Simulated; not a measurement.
Reactions of C10H14 (`CCCCc1ccccc1`).

Computed with an electronic-structure code on PBE0-D4/def2-TZVP structures; ΔE is electronic, products minus reactants. CBS: MP2 limit from def2 TZ/QZ plus the TZ coupled-cluster correction, frozen cores. This one scheme is used for every species. Functionals use def2-TZVPP. def2 core potentials past Kr. For I outer-core shells are correlated without core-valence functions, which leaves a few kJ/mol of doubt a bond. One conformer a species, not always the lowest.

```
                                                                reaction  CCSD(T)/CBS(def2) (kJ/mol)
                         `CCCCc1ccccc1` + `NCF` → `CCNCF` + `CCc1ccccc1`                          26
            `CCCCc1ccccc1` + `c1ccccc1` → `c1ccc(-c2ccccc2)cc1` + `CCCC`                         -17
                             `CCCCc1ccccc1` + H₂S → `SCc1ccccc1` + `CCC`                          11
`CCCCc1ccccc1` + `[OH][Al]([F])[F]` → `CC[O][Al]([F])[F]` + `CCc1ccccc1`                          50
                             `CCCCc1ccccc1` + H–F → `CCCCF` + `c1ccccc1`                           ?
                          `CCCCc1ccccc1` + CH₃SH → `CSc1ccccc1` + `CCCC`                           1
                              `CCCCc1ccccc1` + HI → `CCCI` + `Cc1ccccc1`                           ?
                            `CCCCc1ccccc1` + HCl → `CCCCCl` + `c1ccccc1`                           ?
                 `CCCCc1ccccc1` + `O[SiH3]` → `CCCO[SiH3]` + `Cc1ccccc1`                          43
```

Q: Fill in the missing values. (Best estimate.)

A: the program gave: `CCCCc1ccccc1` + H–F → `CCCCF` + `c1ccccc1`: +51.8 kJ/mol; `CCCCc1ccccc1` + HI → `CCCI` + `Cc1ccccc1`: -5.6 kJ/mol; `CCCCc1ccccc1` + HCl → `CCCCCl` + `c1ccccc1`: +25.5 kJ/mol.

Largest T1 diagnostic: 0.013, for `[OH][Al]([F])[F]`.

Wall-clock times of runs on species here (2 to 24 atoms): PBE0-D4/def2-TZVPP single point (23 runs), 0.15 to 9 s each on 2 to 6 threads, plus one NVIDIA H100 GPU for 6 of the runs; PBE0-D4/def2-TZVP vibrational analysis (16 runs), 1.2 s to 3.5 min each on 2 to 4 threads, plus one NVIDIA H100 GPU for 2 of the runs. They ran on various AMD EPYC, Arm Neoverse and Intel Xeon processors (where recorded). Some hosts and some GPUs were shared, and the program was a development build.
